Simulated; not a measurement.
Someone proposes this structure and relaxes it. CH9NSi2 (intended: SMILES CN[SiH2][SiH3]), positions of C1 and Si3 exchanged.

```xyz
13

C      0.0993    -0.9528     0.5315
N     -1.2319    -0.3851    -0.5369
Si    -1.5112     1.0251    -0.2762
Si     2.0536    -0.1358    -0.1814
H     -2.3500     1.3567    -0.9237
H     -1.8055     1.1863     0.7849
H     -0.6256     1.6493    -0.5228
H     -2.0836    -0.9300    -0.2704
H      0.1581    -2.4213     0.4912
H     -0.1457    -0.5203     1.9159
H      3.1360    -0.6408     0.6762
H      2.0229     1.3328    -0.1191
H      2.2836    -0.5641    -1.5690
```
Charge 0, spin multiplicity 1.

Level of theory: PBE0/def2-TZVP, restricted.

After 21 energy evaluations the energy has fallen by 1275.4 kJ/mol and it rearranges, SMILES [SiH3]CN[SiH3]. Against the start: Newly counted as bonds: C1–N2 (1.80 → 1.45 Å), C1–H9 (1.47 → 1.10 Å), C1–H10 (1.47 → 1.10 Å). The end point (C1): minimum.

Final geometry:
Distances (Å): C1–N2 1.452, C1–Si4 1.891, C1–H9 1.097, C1–H10 1.102, N2–Si3 1.720, N2–H8 1.009, Si3–H5 1.485, Si3–H6 1.494, Si3–H7 1.487, Si4–H11 1.488, Si4–H12 1.487, Si4–H13 1.486; angles (°): N2–C1–Si4 115.9, N2–C1–H9 109.5, N2–C1–H10 113.0, Si4–C1–H9 104.9, Si4–C1–H10 107.0, H9–C1–H10 105.8, C1–N2–Si3 126.0, C1–N2–H8 112.7, Si3–N2–H8 115.3, N2–Si3–H5 106.2, N2–Si3–H6 115.1, N2–Si3–H7 109.7, H5–Si3–H6 108.5, H5–Si3–H7 110.5, H6–Si3–H7 106.8, C1–Si4–H11 106.9, C1–Si4–H12 111.7, C1–Si4–H13 111.3, H11–Si4–H12 108.4, H11–Si4–H13 109.5, H12–Si4–H13 109.0.

Another start of this set ends 25.27 kJ/mol lower at this level (the intended structure, SMILES CN[SiH2][SiH3]; C1). Bonds are judged by distance (1.2 times the sum of covalent radii, 1.32 for bridging hydrogen, 1.5 where pieces are held stiffly; atoms across a flat four-ring of two O, N, S or halogen bridges, and doubly bridged s-block atoms, are not joined).
